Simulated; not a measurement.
trans-Pt(CN)2(AsH3)2 (C2H6As2N2Pt), relaxed as a singlet with RKS r2SCAN-D4/def2-SVP, starting from the GFN2-xTB geometry. Force threshold 0.02 eV/Å.

In the def2 sets Pt takes a core potential; there is no spin–orbit coupling.

Start:

```xyz
13

Pt    0.0161   -0.0073    0.0010
C     1.8249   -0.8410    0.0847
N     2.8675   -1.3204    0.1326
As   -0.9738   -2.1059    0.0835
H    -2.2931   -2.4284   -0.5031
H    -1.3337   -2.5223    1.4569
H    -0.3047   -3.3764   -0.2753
C    -1.7955    0.8279   -0.0823
N    -2.8382    1.3074   -0.1285
As    0.9792    2.1031   -0.0833
H     0.3258    3.3388    0.4014
H     1.1790    2.5925   -1.4651
H     2.3466    2.4321    0.3776
```

| step | energy (eV) | largest force component (eV/Å) | SCF passes |
| --- | --- | --- | --- |
| 1 | -130061.6956 | 2.754 | 19 |
| 2 | -130061.9803 | 0.326 | 28 |
| 3 | -130062.0042 | 0.040 | 21 |
| 4 | -130062.0055 | 0.008 | 22 |

Force components are those of the run's own axes.

End:

| atom | x (Å) | y (Å) | z (Å) |
| --- | --- | --- | --- |
| Pt1 | 0.009 | -0.004 | 0.001 |
| C2 | 1.827 | -0.843 | 0.084 |
| N3 | 2.889 | -1.334 | 0.133 |
| As4 | -1.007 | -2.163 | 0.162 |
| H5 | -2.314 | -2.369 | -0.551 |
| H6 | -1.380 | -2.608 | 1.550 |
| H7 | -0.212 | -3.351 | -0.305 |
| C8 | -1.811 | 0.836 | -0.083 |
| N9 | -2.874 | 1.326 | -0.131 |
| As10 | 1.007 | 2.163 | -0.162 |
| H11 | 0.261 | 3.318 | 0.445 |
| H12 | 1.221 | 2.681 | -1.559 |
| H13 | 2.383 | 2.349 | 0.416 |

By distances, no bond broke or formed. The bond that changes most is Pt1–As10, from 2.32 to 2.39 Å (atoms count from 1).

No frequencies were taken in this run, so the end may be a saddle point.

Hardware: 4 threads of Arm Neoverse V1 on a shared host. Wall time 20 s.
